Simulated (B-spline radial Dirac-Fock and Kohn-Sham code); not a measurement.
Method: ΔSCF Dirac-Fock with Breit, self-energy and vacuum polarisation, finite nucleus, configuration average. Computed with a radial atomic solver. Free neutral atoms.

Q: Order these X-ray lines by photon energy, lowest first.
A. In Lβ4
B. Sn Lγ1
C. Xe Lα2
D. La Lℓ
E. Cd Lα2
F. Lr Mγ

A: E (3127.8 eV), A (3538.8 eV), C (4098.0 eV), D (4115.1 eV), B (4133.2 eV), F (4753.1 eV).
